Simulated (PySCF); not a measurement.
Geometry:
```json
{"atom": "Mo1", "x (Å)": "-0.002", "y (Å)": "-0.002", "z (Å)": "-0.320"}
{"atom": "C2", "x (Å)": "0.001", "y (Å)": "-0.008", "z (Å)": "1.774"}
{"atom": "N3", "x (Å)": "0.003", "y (Å)": "-0.012", "z (Å)": "2.947"}
{"atom": "H4", "x (Å)": "0.007", "y (Å)": "-0.015", "z (Å)": "3.948"}
{"atom": "C5", "x (Å)": "-0.004", "y (Å)": "0.003", "z (Å)": "-2.357"}
{"atom": "O6", "x (Å)": "-0.004", "y (Å)": "0.005", "z (Å)": "-3.501"}
{"atom": "C7", "x (Å)": "2.045", "y (Å)": "-0.016", "z (Å)": "-0.311"}
{"atom": "O8", "x (Å)": "3.189", "y (Å)": "-0.023", "z (Å)": "-0.303"}
{"atom": "C9", "x (Å)": "-2.050", "y (Å)": "0.012", "z (Å)": "-0.305"}
{"atom": "O10", "x (Å)": "-3.193", "y (Å)": "0.021", "z (Å)": "-0.295"}
{"atom": "C11", "x (Å)": "0.012", "y (Å)": "2.046", "z (Å)": "-0.305"}
{"atom": "O12", "x (Å)": "0.019", "y (Å)": "3.189", "z (Å)": "-0.297"}
{"atom": "C13", "x (Å)": "-0.017", "y (Å)": "-2.050", "z (Å)": "-0.317"}
{"atom": "O14", "x (Å)": "-0.025", "y (Å)": "-3.193", "z (Å)": "-0.315"}
```

Geometry: PBE0-D3(BJ)/def2-SVP; GIAO absolute shieldings from PySCF 2.14.0 with density-fitted response routines, gas phase, scalar relativity only through the core potential, averaged over equivalent atoms.

At wB97X-D/pcSseg-1 (def2-TZVP on Mo) (249 basis functions, 2.9 min wall time on 1 thread of an AMD EPYC, shared host):
| atoms | σ (ppm) |
| --- | --- |
| C5 | -35.2 |
| C7/C9/C11/C13 | -34.7 |
| C2 | 3.8 |
| N3 | 84.9 |
| H4 | 27.20 |
| O6 | -89.9 |
| O8/O10/O12/O14 | -89.4 |

Task: Predict the values at PBE0/pcSseg-1 (def2-TZVP on Mo) on the same geometry.

Result: 
```tsv
atoms	σ at PBE0/pcSseg-1 (def2-TZVP on Mo)	change
C5	-32.9	+2.3
C7/C9/C11/C13	-32.5	+2.2
C2	6.2	+2.4
N3	88.8	+3.9
H4	27.04	-0.16
O6	-87.8	+2.1
O8/O10/O12/O14	-87.1	+2.3
```

The largest change is at N3 (nitrogen bonded to C, H). Cost: 249 basis functions, 3 min wall time on 1 thread of an AMD EPYC, shared host. The order of the carbon signals is the same at both levels.

Mo is described by an effective core potential, so it has no shielding of its own here; spin–orbit effects on the atoms bonded to it, which can be large, are absent, and the values of these neighbours are rough.
